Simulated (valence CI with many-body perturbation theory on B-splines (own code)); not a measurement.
**Ds105+: E2, M1, M2 decay**

Method: relativistic CI+MBPT: three valence electrons over a frozen Dirac-Fock core [He], radial functions for each j: 11 s, 11 p, 9 d, 7 f, 5 g, 2 h, 1 i, with the one-electron correlation potential Σ1 (screened to all orders), the two-electron term Σ2, the three-electron term Σ3, Breit, model QED; selected single and double excitations, second order for the rest (own B-spline code, finite nucleus).

The last digits are not significant, and no measured levels were compared; by estimate large intervals hold to a few tenths of a per cent, small ones and those within an open d or f shell to about a per cent.

Lines 1 to 47 of 47 in falling wavelength, among levels below 339000 × 10³ cm⁻¹, chosen from the decays that carry over 1 % of a level's rate. Wavelengths and rates use the calculated energies. Electric multipoles are in the length gauge, E1 and E2 with the static RPA response of the core. Weak lines are less certain than strong ones. Lines between different terms over intervals too small for the method are left out, as are lines whose strength nearly cancels. The highest levels of a list are the least certain.

Levels are named by their leading jj configuration (3d3/2^4 stands for four electrons in 3d with j = 3/2), which in mixed levels can hold well under half, so a name can repeat and another be missing. Letters in brackets count levels of one name in rising energy.

```tsv
λ vac (Å)	Upper	Lower	Type	A (s⁻¹)	Branch %
1.220	(2s 2p1/2 2p3/2) J=3/2 [a]	(2s 2p1/2^2) J=1/2	M1	4.84e+12	37.9
1.216	(2s 2p1/2 2p3/2) J=5/2	(2s 2p1/2^2) J=1/2	E2	1.82e+11	76.3
1.199	(2s 2p3/2^2) J=5/2	(2s 2p1/2 2p3/2) J=5/2	M1	3.98e+12	1.6
1.199	(2s^2 2p3/2) J=3/2	(2s^2 2p1/2) J=1/2	M1	4.17e+12	37.2
1.199	(2s^2 2p3/2) J=3/2	(2s^2 2p1/2) J=1/2	E2	2.36e+11	2.1
1.195	(2s 2p3/2^2) J=5/2	(2s 2p1/2 2p3/2) J=3/2 [a]	M1	3.08e+12	1.2
1.158	(2s 2p1/2 2p3/2) J=5/2	(2s^2 2p1/2) J=1/2	M2	4.62e+10	19.4
1.096	(2p1/2^2 4f5/2) J=5/2	(2p1/2^2 3p1/2) J=1/2	E2	1.97e+13	1.0
1.092	(2s 2p1/2 4f5/2) J=7/2	(2s 2p1/2 3p1/2) J=3/2	E2	1.99e+13	1.1
0.6475	(2s 2p1/2 3p1/2) J=1/2 [a]	(2s 2p1/2 2p3/2) J=3/2 [a]	E2	2.10e+13	1.5
0.6457	(2s^2 3p1/2) J=1/2	(2s^2 2p3/2) J=3/2	E2	2.70e+13	21.4
0.6457	(2s^2 3p1/2) J=1/2	(2s^2 2p3/2) J=3/2	M1	4.41e+12	3.5
0.5614	(2s 2p1/2 3p3/2) J=5/2	(2s 2p1/2 2p3/2) J=3/2 [b]	E2	4.42e+12	2.7
0.5608	(2p1/2^2 3p3/2) J=3/2	(2p1/2^2 2p3/2) J=3/2	E2	1.67e+13	1.3
0.5577	(2s 2p1/2 3p3/2) J=5/2	(2s 2p1/2 2p3/2) J=5/2	E2	9.60e+12	5.8
0.5576	(2s 2p1/2 3p3/2) J=3/2 [a]	(2s 2p1/2 2p3/2) J=3/2 [a]	E2	1.25e+13	2.3
0.5570	(2s^2 3p3/2) J=3/2	(2s^2 2p3/2) J=3/2	E2	1.73e+13	8.6
0.5568	(2s 2p1/2 3p3/2) J=5/2	(2s 2p1/2 2p3/2) J=3/2 [a]	E2	1.88e+12	1.1
0.4105	(2s^2 4p3/2) J=3/2	(2s^2 2p3/2) J=3/2	E2	6.84e+12	2.7
0.4074	(2s 2p1/2 4f7/2) J=7/2 [a]	(2s 2p1/2 2p3/2) J=3/2 [b]	E2	1.97e+13	1.1
0.4069	(2s 2p1/2 4f7/2) J=5/2	(2s 2p1/2 2p3/2) J=1/2	E2	5.02e+13	2.8
0.4069	(2s 2p1/2 4f7/2) J=7/2 [b]	(2s 2p1/2 2p3/2) J=3/2 [b]	E2	4.28e+13	2.4
0.4069	(2p1/2^2 4f7/2) J=7/2	(2p1/2^2 2p3/2) J=3/2	E2	7.59e+13	4.2
0.4050	(2s 2p1/2 4f7/2) J=7/2 [a]	(2s 2p1/2 2p3/2) J=3/2 [a]	E2	5.70e+13	3.1
0.4049	(2s 2p1/2 4f7/2) J=9/2	(2s 2p1/2 2p3/2) J=5/2	E2	7.74e+13	4.3
0.4045	(2s^2 4f7/2) J=7/2	(2s^2 2p3/2) J=3/2	E2	7.72e+13	4.3
0.3827	(2s 2p1/2 3p3/2) J=3/2 [a]	(2s 2p1/2^2) J=1/2	E2	7.85e+12	1.4
0.3823	(2s 2p1/2 3p3/2) J=5/2	(2s 2p1/2^2) J=1/2	E2	1.68e+13	10.1
0.3803	(2s^2 3p3/2) J=3/2	(2s^2 2p1/2) J=1/2	E2	2.20e+13	11.0
0.3803	(2s^2 3p3/2) J=3/2	(2s^2 2p1/2) J=1/2	M1	3.02e+12	1.5
0.3759	(2s 2p1/2 3d3/2) J=3/2 [a]	(2s^2 2p1/2) J=1/2	E2	4.91e+13	1.6
0.3755	(2s 2p1/2 3d3/2) J=5/2	(2s^2 2p1/2) J=1/2	E2	1.43e+14	8.9
0.3753	(2p1/2^2 3d3/2) J=3/2	(2s 2p1/2^2) J=1/2	E2	1.85e+14	10.6
0.3681	(2s 2p1/2 3d5/2) J=5/2 [b]	(2s^2 2p1/2) J=1/2	E2	1.92e+14	2.3
0.3681	(2p1/2^2 3d5/2) J=5/2	(2s 2p1/2^2) J=1/2	E2	1.85e+14	2.3
0.3681	(2s 2p1/2 3d5/2) J=3/2	(2s^2 2p1/2) J=1/2	E2	2.29e+14	2.8
0.3071	(2s 2p1/2 4p3/2) J=5/2	(2s 2p1/2^2) J=1/2	E2	8.78e+12	2.3
0.3058	(2s^2 4p3/2) J=3/2	(2s^2 2p1/2) J=1/2	E2	1.04e+13	4.1
0.3050	(2s 2p1/2 4f5/2) J=5/2 [a]	(2s 2p1/2^2) J=1/2	E2	3.02e+13	1.6
0.3047	(2s 2p1/2 4f5/2) J=5/2 [b]	(2s 2p1/2^2) J=1/2	E2	4.01e+13	2.1
0.3047	(2s 2p1/2 4f5/2) J=3/2	(2s 2p1/2^2) J=1/2	E2	6.95e+13	3.5
0.3034	(2s^2 4f5/2) J=5/2	(2s^2 2p1/2) J=1/2	E2	5.19e+13	2.7
0.3031	(2s 2p1/2 4d3/2) J=5/2	(2s^2 2p1/2) J=1/2	E2	3.82e+13	3.5
0.3030	(2p1/2^2 4d3/2) J=3/2	(2s 2p1/2^2) J=1/2	E2	4.57e+13	3.8
0.3010	(2s 2p1/2 4d5/2) J=5/2 [b]	(2s^2 2p1/2) J=1/2	E2	4.67e+13	1.3
0.3010	(2s 2p1/2 4d5/2) J=3/2	(2s^2 2p1/2) J=1/2	E2	6.63e+13	1.8
0.3009	(2p1/2^2 4d5/2) J=5/2	(2s 2p1/2^2) J=1/2	E2	5.33e+13	1.5
```

Cost: the run behind this took 1.7 min (wall time) on one thread of Intel Xeon Platinum 8488C (Sapphire Rapids). The host was shared, so the time is rough.
